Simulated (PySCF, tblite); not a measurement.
Isomers of C3H15N2PSi2. Computed with GFN2-xTB (tblite): harmonic, unscaled wavenumbers at the GFN2-xTB geometry, gas phase. Against measured fundamentals such values can be off by several per cent, at times by over 20. Modes of hydrogen on phosphorus and silicon can be 10 to 20 % off. One conformer each.

Electronic energies: PBE0/pcSseg-1 single points on the GFN2-xTB geometries (PySCF, gas phase).

| SMILES | electronic energy, lowest = 0 (kJ/mol) |
| --- | --- |
| CN[Si@@](N)(P)CC[SiH3] | 42.9 |
| CC(C)N[SiH2]N[SiH2]P | 0.0 |
| CN(C)[C@@H]([SiH3])[Si@H](N)P | 188.9 |
| CN(C)[C@@H]([SiH3])[Si@@H](N)P | 184.6 |

Q: How do GFN2-xTB zero-point energies change the relative energies?

A: 
```tsv
SMILES	ZPE (kJ/mol)	of it from modes above 1550 cm⁻¹	electronic (kJ/mol)	with ZPE, lowest = 0 (kJ/mol)	lowest mode (cm⁻¹)	rings
CC(C)N[SiH2]N[SiH2]P	460.9	248.8	0.0	0.0	21	0
CN[Si@@](N)(P)CC[SiH3]	461.9	255.0	42.9	43.8	35	0
CN(C)[C@@H]([SiH3])[Si@@H](N)P	455.5	246.5	184.6	179.2	38	0
CN(C)[C@@H]([SiH3])[Si@H](N)P	455.6	246.4	188.9	183.5	29	0
```

The zero-point energies span 6.4 kJ/mol, from `CN(C)[C@@H]([SiH3])[Si@@H](N)P` to `CN[Si@@](N)(P)CC[SiH3]`. The order is unchanged.

Q: And how do the electronic energies of GFN2-xTB itself compare?

A: `CC(C)N[SiH2]N[SiH2]P` 0.0; `CN[Si@@](N)(P)CC[SiH3]` 166.2; `CN(C)[C@@H]([SiH3])[Si@@H](N)P` 209.5; `CN(C)[C@@H]([SiH3])[Si@H](N)P` 210.4 kJ/mol, lowest = 0. Against the energies above, taken from the same isomer `CC(C)N[SiH2]N[SiH2]P`, the largest difference is 123.3 kJ/mol.

Q: What do entropy and thermal enthalpy add at 298.15 K and 1 bar (rigid rotor, harmonic oscillator, one conformer each)?

A: 
| SMILES | point group | symmetry number | S (J/(mol K)) | H − H(0) (kJ/mol) | ZPE + H − H(0) − TS (kJ/mol) |
| --- | --- | --- | --- | --- | --- |
| CN[Si@@](N)(P)CC[SiH3] | C1 | 1 | 520.3 | 42.12 | 348.8 |
| CN(C)[C@@H]([SiH3])[Si@@H](N)P | C1 | 1 | 501.2 | 40.65 | 346.7 |
| CN(C)[C@@H]([SiH3])[Si@H](N)P | C1 | 1 | 500.9 | 40.59 | 346.8 |

Not tabulated: `CC(C)N[SiH2]N[SiH2]P` (lowest mode only 21 cm⁻¹).

Wall time of the runs with 23 atoms in the input: PBE0/pcSseg-1 NMR shielding in PySCF (4 runs), 93 s to 3 min each. They ran on one thread of Arm Neoverse N1 or Intel Xeon at 2.5 GHz. The times give a sense of scale. The hosts were shared, so the times are rough.
